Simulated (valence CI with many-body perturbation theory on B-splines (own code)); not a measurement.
Sg92+: key properties

Computed by valence CI with perturbative core correlation (CI+MBPT): four valence electrons over a frozen Dirac-Fock core [Ne], a basis of 11 s, 11 p, 10 d, 8 f, 5 g, 2 h functions for each j, with the one-electron correlation potential Σ1 (screened to all orders), the two-electron term Σ2, the three-electron term Σ3, Breit, model QED; selected single and double excitations, second order for the rest, scaled by the run's own slope (own B-spline code, finite nucleus).

The last digits are not significant, and no measured levels were compared; by estimate large intervals hold to a few tenths of a per cent, small ones and those within an open d or f shell to about a per cent. Among the levels kept, up to 700 cm⁻¹ of a level comes from second order outside the variational space, and about a tenth of that is noise between levels of different J, which matters for small intervals.

Levels are named by their leading jj configuration (3d3/2^4 stands for four electrons in 3d with j = 3/2), which in mixed levels can hold well under half, so a name can repeat and another be missing.

Rates and lifetimes use the calculated energies. Strong lines usually hold to 10 to 20 %, long lifetimes can be off by a factor of two.

(1) What is the ground level?

(2) Among levels below 64129 × 10³ cm⁻¹, which E1 lines absorb most strongly from the ground level?

(3) How well does LS coupling describe the low levels?

(4) What is the ionisation energy?

(5) Name the longest-lived excited levels whose lifetime is computed, and their main decay.

Results:

(1) (3s^2 3p1/2^2) J=0, composition 67 % 3s2.3p2 3P + 33 % 3s2.3p2 1S.

(2) to (3s^2 3p1/2 3d3/2) J=1 at 0.4734 nm, f = 1.74; to (3s 3p1/2^2 3p3/2) J=1 at 0.4906 nm, f = 0.118; to (3s^2 3p1/2 4s) J=1 at 0.1625 nm, f = 0.0645.

(3) Among the lowest 20 levels the leading LS term, summed over configurations, holds 58 % on average. For single configurations the figures are 53 % in LS and 90 % in jj coupling. Terms mix most in the J = 2 level at 26814 × 10³ cm⁻¹, where the leading one holds 26 %.

(4) 16590 eV; NIST lists 16600 ± 400 eV (theoretical).

(5) (3s^2 3p1/2 3p3/2) J=2 at 17715 × 10³ cm⁻¹ lives 170 ps, mostly by E2 to (3s^2 3p1/2^2) J=0; (3s^2 3p1/2 3d3/2) J=2 at 20418 × 10³ cm⁻¹ lives 32.3 ps, mostly by E1 to (3s^2 3p1/2 3p3/2) J=2.

Cost: the run behind this needed 2.2 min on one thread of AMD EPYC 7R43 (Zen 3). The host was shared with other jobs.
